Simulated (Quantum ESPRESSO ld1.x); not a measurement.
All-electron atom: Am45+ in [Kr] 4d10 4f4 (the NIST ground configuration). Calculated with ld1.x of Quantum ESPRESSO 7.5: scalar-relativistic Kohn-Sham, LDA (Slater exchange, VWN5 correlation), spin-polarised, spherical densities, point nucleus; open shells are filled with parallel spins first.

Unscreened Slater integrals over Kohn-Sham orbitals (eV). They are taken over the spin-up orbitals. Empty in this configuration: 5p, 5s.

\begin{tabular}{lr}
integral & value \\ \hline
F0(5p,5p) & 44.113 \\
F2(5p,5p) & 23.356 \\
F0(5p,5s) & 45.429 \\
G1(5p,5s) & 30.125 \\
F0(5p,4f) & 53.685 \\
F2(5p,4f) & 18.346 \\
G2(5p,4f) & 5.1384 \\
G4(5p,4f) & 5.0332 \\
F0(5p,4d) & 52.969 \\
F2(5p,4d) & 19.184 \\
G1(5p,4d) & 5.3954 \\
G3(5p,4d) & 5.5805 \\
F0(5s,5s) & 46.955 \\
F0(5s,4f) & 56.306 \\
G3(5s,4f) & 5.9933 \\
F0(5s,4d) & 55.499 \\
G2(5s,4d) & 6.6799 \\
F0(4f,4f) & 85.024 \\
F2(4f,4f) & 45.584 \\
F4(4f,4f) & 29.893 \\
F6(4f,4f) & 21.920 \\
F0(4f,4d) & 80.730 \\
F2(4f,4d) & 40.195 \\
F4(4f,4d) & 26.091 \\
G1(4f,4d) & 40.752 \\
G3(4f,4d) & 28.288 \\
G5(4f,4d) & 20.838 \\
F0(4d,4d) & 78.419 \\
F2(4d,4d) & 39.917 \\
F4(4d,4d) & 27.154 \\
\end{tabular}

Derived for the open shells (J is the average intra-shell exchange parameter used in DFT+U). 4f: F4/F2 = 0.656, F6/F2 = 0.481, J = (286 F2 + 195 F4 + 250 F6)/6435 = 3.783 eV.

The calculation behind this took 1.2 s (wall time) on one thread (processor not recorded).
